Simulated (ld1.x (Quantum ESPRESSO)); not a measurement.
## What one change does to a pseudopotential (Bk (Z = 97), TM)

Bk, norm-conserving Troullier–Martins (Kleinman–Bylander form), made with ld1.x (Quantum ESPRESSO) 7.5 (PBEsol, fully relativistic). Core [Rn] 5f8, reference 6d1 7s1.5 7p0.5. Waves: 7s (bound): rc 2.40 bohr; 7p (bound): rc 4.10 bohr; 6d (bound): rc 2.85 bohr. Local part: all-electron potential smoothed inside 4.00 bohr (lloc = -1). Core correction: none.

Open shells are filled in proportion to 2j + 1 (rel_dist='average').

Change: wave 7s (bound): rc 2.40 bohr becomes 7s (bound): rc 2.98 bohr.

Cutoffs: the cutoffs (Ry, on a coarse ladder) from which the occupation-weighted sum of valence levels, in a spherical-Bessel basis at the reference potential, stays within 10 and 1 mRy of its value at 400 Ry; they do not see the model core or the augmentation charge, which bear on the density cutoff. Errors are all-electron minus pseudo energies relative to the spin-unpolarised reference configuration.

Problem. How do hardness, ghosts and transferability respond?

Solution. The potential gets softer (12 Ry and 30 Ry → 10 Ry and 15 Ry); of the 7 tests that both files solve, the error grows in 0 and shrinks in 5 by more than 15 % and 0.3 meV (median size 34.5 → 16.7 meV); neither file shows a bound ghost. A larger radius leaves more room for a smooth pseudo-wave, so fewer plane waves are needed. That the errors move this way runs against the usual rule that smaller radii transfer better.

```csv
quantity,base,changed
"cutoff, loose",12 Ry,10 Ry
"cutoff, tight",30 Ry,15 Ry
loose cutoff by channel (10 mRy a level),"s 10 Ry, p 6 Ry, d 10 Ry","s 6 Ry, p 6 Ry, d 10 Ry"
bound ghosts,none,none
"error for 6d1 7s2 7p0, meV [ΔE -1.77 eV]",-0.4,-0.4
"error for 6d1 7s1 7p0, meV [ΔE 5.53 eV]",-6.5,-7.3
"error for 6d1 7s0 7p0, meV [ΔE 18.53 eV]",+55,+34
"error for 6d0 7s2 7p1, meV [ΔE -0.55 eV]",+117,+70
"error for 6d2 7s1 7p0, meV [ΔE 0.97 eV]",+34,+17
"error for 6d1.5 7s1.5 7p0, meV [ΔE -0.41 eV]",+7.1,+4.4
"error for 6d0 7s2 7p0, meV [ΔE 3.41 eV]",+144,+73
s: phases at 4.46 bohr within 0.05 rad from the reference energy up to (Ry; the scan ends near 5),0.4,0.7
p1/2: phases at 4.46 bohr within 0.05 rad from the reference energy up to (Ry; the scan ends near 5),0.9,0.9
p3/2: phases at 4.46 bohr within 0.05 rad from the reference energy up to (Ry; the scan ends near 5),n/a,n/a
d3/2: phases at 4.46 bohr within 0.05 rad from the reference energy up to (Ry; the scan ends near 5),0.6,0.6
d5/2: phases at 4.46 bohr within 0.05 rad from the reference energy up to (Ry; the scan ends near 5),0.7,0.7
```

Of two timed runs behind this, the shorter took 4.6 s of wall time and the longer 4.7 s, on one thread (processor not recorded).
